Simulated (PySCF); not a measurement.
Species: C₃HClF₂O.
InChI=1S/C3HClF2O/c4-3(5,6)1-2-7/h1H

Level of theory: MP2 and CCSD/aug-cc-pVDZ in PySCF, restricted Hartree–Fock reference, 11 core orbitals frozen, non-relativistic, gas phase, PBE0-D3(BJ)/def2-SVP geometry.

E(HF) = -847.44367 Eh.

How large is the problem?

174 basis functions and 62 electrons; 11 orbitals frozen, which leaves o = 20 correlated occupied and v = 143 virtual orbitals. That is o·v = 2860 singles and o·v(o·v + 1)/2 = 4091230 distinct closed-shell doubles amplitudes before symmetry; the costliest CCSD step grows as o²v⁴ = 1.7 × 10^11.

What are the MP2 and CCSD correlation energies?

MP2 -1.1350 Eh and CCSD -1.1580 Eh, which gives totals of -848.57870 and -848.60163 Eh. That is 0.788 eV for each correlated electron at CCSD (3040 kJ/mol in all, 0.136 % of the total energy); MP2 gives 98.0 % of the CCSD value.

What is the T1 diagnostic?

0.0151, below the customary warning level of 0.02. It is the norm of the spatial-orbital singles amplitudes over the root of the number of correlated electrons, so the norm is 0.096.

How does correlation change the dipole moment?

HF gives 1.91 D and CCSD (unrelaxed density) 1.77 D, a change of -0.14 D; the two vectors are 12° apart.

No triples correction and no basis-set extrapolation were made.

The job also held the EOM ionisation roots. On an Arm Neoverse V1 with one thread (shared host), this took 15 min wall.

Conformer computed: `[O:1]=[C:2]=[CH:3][C:4]([F:5])([F:6])[Cl:7]`: C2–C3–C4–F5 -125°.

One conformer stands for the species.
